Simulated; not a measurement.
## Worked example: the barrier

An elementary step of C₂H₇BO, closed shell (C₂H₇BO ([CH3][B]([CH3])[OH]) → C₂H₅B ([CH2][B][CH3]) + H₂O (still joined by a long B–O bond); bonds formed: O2–H4; bonds broken: C3–H4; bonds weakened to dative contacts: B1–O2). “Start” is the structure reached by relaxing down from the saddle towards the reactants; PBE0-D4/def2-TZVP structures. The saddle:

```
11
angstrom
B 0.0476 -0.0058 -0.0621
O 0.4646 -1.2590 0.8257
C 1.0159 1.0078 0.3088
H 0.7900 -0.2289 1.2683
C -1.3405 -0.1224 -0.7503
H 1.2120 -1.7528 0.4668
H 0.8205 2.0699 0.2008
H 2.0583 0.7933 0.5484
H -2.1231 -0.4327 -0.0520
H -1.6402 0.8168 -1.2178
H -1.3052 -0.8863 -1.5364
```

Basis: def2-TZVPP and def2-QZVPP; cores frozen in the correlated methods.

Energies in eV:

| quantity | saddle | start |
| --- | --- | --- |
| Hartree–Fock, triple zeta (X = 3) | -4880.41333 | -4884.60923 |
| Hartree–Fock, quadruple zeta (X = 4) | -4880.64407 | -4884.84561 |
| MP2 correlation, X = 3 | -19.72573 | -19.02364 |
| MP2 correlation, X = 4 | -21.04723 | -20.33971 |
| CCSD(T) correlation, X = 3 | -21.41152 | -20.77147 |

(1) Work out the barrier at the basis limit: extrapolate Hartree–Fock as E(X) = E∞ + A exp(−7.88 √X) and the MP2 correlation as E(X) = E∞ + B X^−2.97 (the exponents that Neese and Valeev fitted for def2-TZVPP and QZVPP), then add CCSD(T) − MP2 in triple zeta.

The T1 diagnostic stays at or below 0.013.

## Answers

(1) Each step is linear, so take the differences first (saddle − start): Hartree–Fock 4.19590 (X = 3) and 4.20154 (X = 4); MP2 correlation -0.70209 and -0.70752; CCSD(T) correlation -0.64005.
Two points give E∞ = E(4) + w [E(4) − E(3)], with w = 1/(exp(7.88 (2 − √3)) − 1) = 0.1377 for Hartree–Fock and w = 1/((4/3)^2.97 − 1) = 0.7407 for the correlation.
Hartree–Fock: 4.20154 + 0.1377 × 0.00564 = 4.2023 eV.
MP2 correlation: -0.70752 + 0.7407 × (-0.00543) = -0.7115 eV.
CCSD(T) − MP2: -0.64005 − (-0.70209) = 0.0620 eV.
Sum: 4.2023 + (-0.7115) + 0.0620 = 3.5528 eV, or 81.93 kcal/mol. Plain CCSD(T) in triple zeta gives 3.5558 eV, so the larger basis shifts the result by -0.0030 eV.

Labels in which every atom is bracketed show which atoms are joined, not bond orders.

For scale, one of the runs: CCSD(T)/def2-TZVPP, 222 basis functions, launched by `dft run in.yaml --threads 4 --pin off --events-out ev --progress --plain --max-ram 9574MiB`. The run took 110 s on 4 CPU threads of an Intel Xeon (shared host), with 3.7 GiB of host memory at its peak.
